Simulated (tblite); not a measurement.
All values are computed: GFN2-xTB (tblite) harmonic vibrations without scaling, gas phase. The method is semi-empirical: single wavenumbers can be off by several per cent or more. Modes of hydrogen on sulfur can be 10 to 20 % off. One conformer each. Open shells enter through the occupations alone, without spin polarisation, and single modes of such species can be off by tens of per cent. Thermal functions are those of the rigid rotor and harmonic oscillator, without mixing of conformers.

Problem. Order these by their zero-point energy, highest first (kJ/mol).
A. `O=C1[CH+][CH]C1` [radical]
B. `FC(F)(F)[C@]1(S)[CH]C1` [radical]
C. `CC[C](C)OC` [radical]
D. `[CH]([C@H](OC)C)C` [radical]
E. `[N]=CC/C(C=O)=C/C#N` [radical]
F. `FC(F)=C(F)CC[S]` [radical]

Solution. C (388.5), D (384.1), E (243.1), F (192.9), B (178.5), A (163.2).

| SMILES | atoms | mass (u) | symmetry number | modes under 300 cm⁻¹ | ZPE (kJ/mol) | S translation (J/(mol K)) | S rotation | S vibration | S spin | S | Cp |
| --- | --- | --- | --- | --- | --- | --- | --- | --- | --- | --- | --- |
| CC[C](C)OC | 17 | 87.08 | 1 | 7 | 388.5 | 164.6 | 112.8 | 98.1 | 5.8 | 381.2 | 128.6 |
| C[CH][C@@H](C)OC | 17 | 87.08 | 1 | 8 | 384.1 | 164.6 | 112.5 | 95.3 | 5.8 | 378.2 | 131.5 |
| [N]=CC/C(C=O)=C/C#N | 14 | 121.04 | 1 | 7 | 243.1 | 168.7 | 122.8 | 109.8 | 5.8 | 407.0 | 141.1 |
| FC(F)=C(F)CC[S] | 12 | 141.00 | 1 | 6 | 192.9 | 170.6 | 124.0 | 102.7 | 5.8 | 403.1 | 128.8 |
| FC(F)(F)[C@]1(S)[CH]C1 | 12 | 141.00 | 1 | 6 | 178.5 | 170.6 | 119.7 | 93.1 | 5.8 | 389.2 | 136.7 |
| O=C1[CH+][CH]C1 | 9 | 68.03 | 1 | 1 | 163.2 | 161.5 | 102.9 | 36.6 | 5.8 | 306.7 | 82.8 |

Entropies and Cp are for 298.15 K and 1 bar.

Cost: 6 timed runs behind this (GFN2-xTB harmonic vibrations; inputs of 9 to 17 atoms) took 0.09 to 0.61 s of wall time each (median 0.38 s), on one thread of various Arm Neoverse and Intel Xeon processors. The hosts were shared, so the times are rough.
